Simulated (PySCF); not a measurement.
Isomers of C6H14O2, from PBE0-D3(BJ)/def2-SVP geometry optimisation, gas phase (PySCF). One conformer each, no zero-point energy, no frequencies.

Problem. Which is lowest in electronic energy at this level?
A. `[CH3:1][O:2][CH:3]([O:4][CH3:5])[CH:6]([CH3:7])[CH3:8]` with C1–O2–C3–O4 -63°, O2–C3–O4–C5 157°, O2–C3–C6–C7 62°: A = 2207, B = 1708, C = 1234 MHz, dipole 1.80 D
B. `[CH3:1][C@H:2]([OH:3])[CH2:4][C:5]([CH3:6])([CH3:7])[OH:8]` with C1–C2–O3–H -162°, C1–C2–C4–C5 -174°, C2–C4–C5–C6 -175°, C4–C5–O8–H 174°: A = 3292, B = 1270, C = 1174 MHz, dipole 3.54 D
C. `[CH3:1][C@H:2]([CH2:3][OH:4])[CH2:5][CH2:6][CH2:7][OH:8]` with C1–C2–C3–O4 -61°, C2–C3–O4–H -68°, C1–C2–C5–C6 -62°, C2–C5–C6–C7 -65°, C5–C6–C7–O8 66°: A = 3605, B = 1029, C = 961.2 MHz, dipole 2.23 D

Solution. B. That is hexylene glycol (`CC(C[C@@H](O)C)(O)C`), 12.8 kcal/mol below the next.

```
            SMILES                                               mapped SMILES      E (Eh)  relative (kcal/mol)  relative (kJ/mol)  dipole (D)
C[C@H](O)CC(C)(C)O  [CH3:1][C@H:2]([OH:3])[CH2:4][C:5]([CH3:6])([CH3:7])[OH:8]  -386.80813                  0.0                0.0        3.54
    C[C@H](CO)CCCO    [CH3:1][C@H:2]([CH2:3][OH:4])[CH2:5][CH2:6][CH2:7][OH:8]  -386.78772                 12.8               53.6        2.23
      COC(OC)C(C)C      [CH3:1][O:2][CH:3]([O:4][CH3:5])[CH:6]([CH3:7])[CH3:8]  -386.77879                 18.4               77.0        1.80
```

As drawn, the lowest has an O–H bond, which the highest lacks.

Cost: 3 timed runs behind this (PBE0-D3(BJ)/def2-SVP geometry optimisation; inputs of 22 atoms) needed 2.3 to 3.1 min of wall time each, on one thread of Arm Neoverse N1 (where recorded). Some hosts were shared, so the times are rough.
